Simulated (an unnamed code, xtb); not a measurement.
## Relative energy of two isomers of C2H10InN

Structure I is `C[NH2+][InH2-][CH3]`, a singlet and structure II is `CC[NH2+][InH3-]`, a singlet. Both are isolated molecules in the gas phase, relaxed with PBE0-D4/def2-SVP; each stands in its lowest conformer found.

Problem. Estimate E(II) − E(I) at the level CCSD(T)/def2-SVP + ΔMP2/def2-TZVPP.

Solution. CCSD(T)/def2-SVP + ΔMP2/def2-TZVPP gives E(II) − E(I) = +3.2 kcal/mol, favouring structure I, but this leans on the basis-set step: CCSD(T) alone gives −0.7 kcal/mol.

How the difference moves with the method:

```tsv
level	geometry	E(II) − E(I) (kcal/mol)	departure from the last row (kcal/mol)	job, with rough time for the two
GFN2-xTB	GFN2-xTB	−11.5	−14.7	optimisation
HF/STO-3G	GFN2-xTB	+0.1	−3.0	single point, 0.76 s
r2SCAN-D4/def2-SVP	GFN2-xTB	0.0	−3.1	single point, 4 s
PBE0-D4/def2-SVP	PBE0-D4/def2-SVP	−0.8	−3.9	optimisation, 42 s
HF/def2-SVP	PBE0-D4/def2-SVP	−1.4	−4.6	part of the CCSD(T) run
MP2/def2-SVP	PBE0-D4/def2-SVP	+0.1	−3.0	part of the CCSD(T) run
CCSD(T)/def2-SVP	PBE0-D4/def2-SVP	−0.7	−3.8	single point
CCSD(T)/def2-SVP + ΔMP2/def2-TZVPP	PBE0-D4/def2-SVP	+3.2		single point, 46 s
```

As drawn, II has 1 C–C, 1 In–H in place of 1 C–In, 1 C–H.

GFN2-xTB, PBE0-D4/def2-SVP, HF/def2-SVP, CCSD(T)/def2-SVP put the two in the other order. HF/STO-3G, r2SCAN-D4/def2-SVP, MP2/def2-SVP find them nearly level. The largest departure from CCSD(T)/def2-SVP + ΔMP2/def2-TZVPP is that of GFN2-xTB, 14.7 kcal/mol. The last row adds to CCSD(T) the change of the MP2 difference between the two basis sets, here +3.8 kcal/mol, a large step that makes the value less sure.

With thermal terms from frequencies at re-optimised GFN2-xTB minima (ideal gas, soft modes damped towards free rotors, one conformer each, 298.15 K, 1 atm): the zero-point term adds +0.1 kcal/mol; ΔH is +2.7 and ΔG +4.0 kcal/mol.

The correlated steps freeze 7 core orbitals; the filled d shell of In is correlated, in a basis made for valence electrons. Atoms past krypton carry core potentials in the def2 sets, other sets are all-electron and non-relativistic, and no spin–orbit term is included. Programs: unnamed code, xtb 6.7.1; the last row on 2 threads of Arm Neoverse V2 on a shared host.
